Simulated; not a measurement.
The numbers below are computed, except where a source is named.
The selenium ion Se4+, 30 electrons, occupied as [Ar] 3d10 4s2. Level of theory: Dirac Kohn-Sham, exchange-only PBE, spin-unpolarised, spherical densities, finite nucleus; Fermi nuclear charge, rms radius 4.14 fm (a radial shooting solver on a logarithmic mesh with Libxc functionals).

X-ray form factor f0, the Fourier transform of the density (f0(0) = 30):

| sin(theta)/lambda (1/angstrom) | f0 (electrons) |
|---|---|
| 0.05 | 29.743 |
| 0.1 | 29.009 |
| 0.15 | 27.896 |
| 0.2 | 26.527 |
| 0.25 | 25.022 |
| 0.3 | 23.473 |
| 0.4 | 20.453 |
| 0.5 | 17.681 |
| 0.6 | 15.220 |
| 0.8 | 11.345 |
| 1 | 8.827 |
| 1.25 | 7.053 |
| 1.5 | 6.071 |
| 2 | 4.773 |

The calculation behind this took 0.1 s of wall time on one thread (processor not recorded).
